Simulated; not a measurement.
A geometry optimisation was started from the structure below. Ge2H10Si2 (intended: SMILES [SiH3][GeH]([SiH3])[GeH3]), all coordinates scaled by 1.20.

```xyz
14

Si    -0.1776     2.5876     0.4312
Ge    -0.2582     0.0861    -0.7646
Si    -2.0598    -1.5181     0.6046
Ge     2.3505    -1.1045    -0.6392
H     -1.7824     3.3180     0.3680
H      0.9762     3.6097    -0.4273
H      0.3257     2.4112     2.1130
H     -0.7878     0.2539    -2.5395
H     -3.6626    -0.7834     0.5412
H     -2.1069    -3.1155    -0.1433
H     -1.5438    -1.6670     2.2852
H      2.8638    -1.2647     1.1413
H      3.5650    -0.0247    -1.5436
H      2.2979    -2.7886    -1.4269
```
Charge 0, spin multiplicity 1.

The numbers are results of PBE/def2-TZVP, restricted as run, not measurements.

After 12 energy evaluations the energy has fallen by 554.6 kJ/mol and the intended bonds are there. Against the start: Newly counted as bonds: Si1–Ge2 (2.77 → 2.39 Å), Si1–H5 (1.76 → 1.50 Å), Si1–H6 (1.76 → 1.50 Å), Si1–H7 (1.76 → 1.50 Å), Ge2–Si3 (2.77 → 2.39 Å), Ge2–H8 (1.86 → 1.56 Å), Si3–H9 (1.76 → 1.50 Å), Si3–H10 (1.76 → 1.50 Å), and likewise Si3–H11, Ge4–H12, Ge4–H13 and Ge4–H14. The end point (Cs): minimum.

Final geometry:
```xyz
14

Si    -0.1429     2.2582     0.3623
Ge    -0.2079     0.0697    -0.6058
Si    -1.7901    -1.3350     0.5140
Ge     2.0154    -0.9475    -0.5589
H     -1.4923     2.9027     0.3043
H      0.8357     3.1239    -0.3673
H      0.2796     2.1606     1.7944
H     -0.6339     0.2021    -2.0957
H     -3.1610    -0.7372     0.4581
H     -1.8292    -2.6891    -0.1218
H     -1.3946    -1.4913     1.9486
H      2.4960    -1.1061     0.9044
H      3.0362    -0.0634    -1.3165
H      1.9891    -2.3475    -1.2201
```

Bonds are judged by distance (1.2 times the sum of covalent radii, 1.32 for bridging hydrogen, 1.5 where pieces are held stiffly; atoms across a flat four-ring of two O, N, S or halogen bridges, and doubly bridged s-block atoms, are not joined).
